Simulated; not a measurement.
PBE exchange is replaced step by step with exact exchange (0 % is PBE, 25 % PBE0; no dispersion term), basis def2-SVP. System: Cu(AsH3)(SeMe) (CH₆AsCuSe). The state is a singlet with charge 0. Geometry: PBE-D4/def2-SVP, each spin state at its own.

Geometry of the singlet:

```
atom    x (Å)    y (Å)    z (Å)
 Cu1  -0.8245   0.1528   0.1864
 As2  -1.1842  -1.4247   1.7996
  H3  -0.9296  -2.9096   1.5337
  H4  -2.5817  -1.5983   2.3914
  H5  -0.4430  -1.3761   3.1375
 Se6  -0.5457   1.7433  -1.3881
  C7   1.3580   1.3893  -1.8386
  H8   2.0153   1.5465  -0.9630
  H9   1.6391   2.1125  -2.6284
 H10   1.4964   0.3644  -2.2305
```

| exact exchange (%) | HOMO (eV) | LUMO (eV) | gap (eV) | triplet − singlet (kJ/mol) |
| --- | --- | --- | --- | --- |
| 10 | -4.33 | -1.19 | 3.14 | 238.9 |
| 15 | -4.52 | -1.04 | 3.48 | 243.4 |
| 40 | -5.52 | -0.27 | 5.25 | 266.9 |

Run times: 6 timed runs behind this (inputs of 10 atoms) needed 2.4 to 8 s of wall time each (median 3.6 s), on 4 threads of Arm Neoverse V2. The hosts were shared, and the program was a development build.
